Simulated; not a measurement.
Consider the cleavage of the Si–Si bond: `C[SiH](C)[SiH2]F` + `BN[SiH2]C` → `BN([SiH2]C)[SiH](C)C` + `F[SiH3]`.

Program: an electronic-structure code. Geometries: PBE0-D4/def2-TZVP. ΔE: electronic, gas phase. CCSD(T)/CBS adds triple-zeta CCSD(T) − MP2 to the extrapolated MP2 energy (def2 sets, frozen cores). This one scheme is used for every species. DFT in def2-TZVPP. Each species was taken in one conformer, which may not be the lowest.

Q: Is it downhill or uphill in electronic energy at CCSD(T)/CBS, and by how much? (Best estimate.)

A: the program gave: Downhill: ΔE = -65.8 kJ/mol.

Q: What do these levels give: BLYP-D4, B2PLYP, BLYP, CCSD(T)/def2-SVP, HF/CBS(def2), MP2/CBS(def2)? (An estimate is asked.)

A: the program gave: BLYP-D4 -56.3, B2PLYP -58.1, BLYP -37.5, CCSD(T)/def2-SVP -61.2, HF/CBS(def2) -65.6, MP2/CBS(def2) -75.0 kJ/mol.

Largest T1 diagnostic among the species: 0.012.

From BLYP to BHLYP (50 % exact exchange), in def2-TZVPP and without D4, ΔE moves by −19.4 kJ/mol. Leaving LDA and LC-ωPBE aside and taking each functional with its dispersion term where it has one, the values, not all of them listed here, spread over 26.8 kJ/mol, from BHLYP-D4 to PBE-D4. LDA lies −14.1 kJ/mol from PBE without D4. The D4 term adds −14.7 kJ/mol with B3LYP and −8.6 kJ/mol with PBE0; it sums over pairs of atoms, weighted by their polarisabilities, and B3LYP, whose exchange is more repulsive, gets the larger term.

B3LYP here is the variant with VWN-RPA as its local correlation; programs differ in this.

Wall times of runs on species here (5 to 21 atoms): BLYP-D4/def2-TZVPP single point (4 runs), 0.55 to 11 s each on 2 to 4 threads, plus one NVIDIA H100 GPU for one of the runs; PBE0-D4/def2-TZVP vibrational analysis (3 runs), 7.5 s to 6.3 min each on 2 to 4 threads. They ran on AMD EPYC 7R13 or Arm Neoverse N1 (where recorded). Some hosts and some GPUs were shared with other jobs. The program was a development build.
